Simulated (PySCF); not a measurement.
**Br, SMILES `[Br]` (charge 0, multiplicity 2)**

Level of theory: PBE-D3(BJ)/def2-TZVP (PySCF).

```json
{
  "highest_occupied_spin_orbital": "-7.43 eV",
  "dipole_moment": "0.00 D",
  "total_energy": "-2573.7208 Ha",
  "cost": "very roughly 3 core-seconds"
}
```

Bonds (Å): .
Charge 0, spin multiplicity 2.
